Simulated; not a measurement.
C2H6FNSi, SMILES `C=C(F)N[SiH3]`. Charge 0, multiplicity 1.

```xyz
11

C    -2.0488   -0.6968   -0.3427
C    -0.8562   -0.3772    0.1445
F    -0.5600   -0.6427    1.4279
N     0.2138    0.2193   -0.4620
Si    1.7346    0.5871    0.3014
H    -2.7799   -1.1705    0.2935
H    -2.2948   -0.4866   -1.3730
H     0.0685    0.4499   -1.4305
H     2.4198   -0.6344    0.7900
H     1.5732    1.5341    1.4317
H     2.5298    1.2178   -0.7810
```

Task: List the harmonic frequencies (cm⁻¹, unscaled) at PBE0-D4/def2-TZVP. (Estimate.)

Result: the program gave: 69, 154, 159, 365, 402, 548, 648, 672, 683, 715, 759, 842, 934, 943, 950, 975, 1015, 1317, 1371, 1439, 1757, 2237, 2238, 2245, 3206, 3305, 3661.

Task: Is this a minimum?

Result: Yes, all 27 modes are real.

Task: Give the ideal-gas thermochemistry at 298.15 K and 1 bar (rigid rotor, harmonic oscillator; point group Cs, symmetry number 1).

Result: Zero-point energy 201.0 kJ/mol; H(298) − E = 220.9 kJ/mol; entropy 335.3 J/(mol·K), of which translation 165.1, rotation 110.1, vibration 60.0; G(298) − E = 120.9 kJ/mol. Modes under 100 cm⁻¹ are hindered rotations or soft bends, so the harmonic entropy is rough.

Task: And at 400, 500, 600, 800 and 1000 K?

Result: 
```tsv
T (K)	H − E (kJ/mol)	S (J/mol/K)	G − E (kJ/mol)
400	232.9	369.7	85.0
500	246.8	400.8	46.5
600	262.5	429.3	4.9
800	297.7	479.7	-86.1
1000	336.7	523.2	-186.5
```

Task: Rotational constants (cm⁻¹)?

Result: 0.3227, 0.08183, 0.0668.

Wall-clock times of runs on this molecule (11 atoms): PBE0-D4/def2-TZVP relaxation, 33 s; PBE0-D4/def2-TZVP vibrational analysis, 2.8 min. They ran on 4 threads (processor not recorded). The program was a development build.
